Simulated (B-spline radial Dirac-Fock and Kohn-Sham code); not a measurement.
Diagram lines of Fr²⁶⁺

System: the Fr²⁶⁺ ion in the configuration [Kr] 4d10 4f14 5s1.

These are calculated numbers from a radial atomic solver; the model is Dirac-Fock (average of configuration) total-energy differences with a finite nucleus, the Breit interaction including its frequency dependence, and self-energy and vacuum-polarisation corrections. A line energy is the difference of two single-hole energies; the list is a selection of electric-dipole transitions between resolved j subshells. Electron correlation is not included.

```
 line  energy (keV)  wavelength (Å)
 K-N3       100.349         0.12355
 K-N2       100.177         0.12376
 K-M3        97.499         0.12716
 K-M2        96.838         0.12803
 K-L3        86.114         0.14398
 K-L2        83.236         0.14895
L1-N3        17.849         0.69463
L1-N2        17.677         0.70137
L2-N4        17.350         0.71461
L1-M3        14.999         0.82662
L3-O1        14.920         0.83097
L2-M4        14.790         0.83830
L3-N5        14.504         0.85480
L3-N4        14.472         0.85672
L1-M2        14.338         0.86473
L2-M1        13.271         0.93426
L3-M5        12.048          1.0291
L3-M4        11.912          1.0408
L3-M1        10.393          1.1930
M3-N5        3.1199          3.9740
```
